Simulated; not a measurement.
Results of a calculation; reference values are marked as such.
The protactinium ion Pa3+, 88 electrons, occupied as [Rn] 5f2 (the NIST ground configuration).

Level of theory: scalar-relativistic Kohn-Sham, Wu-Cohen GGA, spin-polarised, spherical densities, finite nucleus; open shells are filled with parallel spins first (spin-orbit coupling, left out, can overturn this in heavy ions); Fermi nuclear charge, rms radius 5.6995 fm (a radial shooting solver on a logarithmic mesh with Libxc functionals).

Energy parts (eV):
total: -739814.11
kinetic: 865060.80
electron-nucleus: -1866433.05
Hartree: 274083.81
exchange-correlation: -12525.67

Orbitals (lengths in bohr, moments of r in powers of bohr):
orbital  occ.  eigenvalue (eV)   <1/r>      <r>
1s up       1        -112902.3   120.2  0.01388
1s down     1        -112902.3   120.2  0.01388
2s up       1        -21042.16   28.33  0.05828
2s down     1        -21042.16   28.33  0.05828
2p up       3        -17564.68   23.82  0.05412
2p down     3        -17564.68   23.82  0.05412
3s up       1        -5309.100   10.46   0.1503
3s down     1        -5308.942   10.46   0.1503
3p up       3        -4340.381   9.181   0.1543
3p down     3        -4340.217   9.182   0.1543
3d up       5        -3482.036   8.530   0.1403
3d down     5        -3481.910   8.530   0.1403
4s up       1        -1359.006   4.558   0.3260
4s down     1        -1358.896   4.558   0.3260
4p up       3        -1042.193   4.023   0.3507
4p down     3        -1042.101   4.022   0.3507
4d up       5        -717.3835   3.633   0.3643
4d down     5        -717.2833   3.633   0.3643
4f up       7        -371.3218   3.287   0.3623
4f down     7        -371.1654   3.287   0.3622
5s up       1        -316.7395   2.044   0.6824
5s down     1        -316.1784   2.046   0.6818
5p up       3        -219.5183   1.765   0.7684
5p down     3        -218.7592   1.768   0.7674
5d up       5        -115.8127   1.456   0.9075
5d down     5        -114.8287   1.459   0.9061
5f up       2         -24.7829  0.8928    1.479
5f down     0         -23.7066  0.8875    1.494
6s up       1         -68.3868  0.8754    1.501
6s down     1         -67.2651  0.8729    1.505
6p up       3         -44.7339  0.7082    1.818
6p down     3         -43.7965  0.7041    1.827
6d up       0         -22.1486  0.4904    2.576
6d down     0         -21.5523  0.4842    2.604
7s up       0         -21.4513  0.3827    3.329
7s down     0         -21.0423  0.3800    3.348

The highest occupied level is 5f up at -24.783 eV. For comparison, the ionisation energy in NIST's Atomic Spectra Database is 30.9 eV (semi-empirical). In exact Kohn-Sham theory the highest level is minus the ionisation energy, but local and semilocal functionals leave it too shallow, through self-interaction and a potential that decays too fast; potentials with the right tail come closer. Spin moment in Bohr magnetons: 2. Summed over all electrons, <r^2> = 52.21 bohr^2, which gives a Langevin (diamagnetic) susceptibility term of -41.3 x 10^-6 cm^3/mol. The density falls to 0.001 e/bohr^3 at r = 3.63 bohr.

The run behind this took 0.35 s of wall time on one thread (processor not recorded).
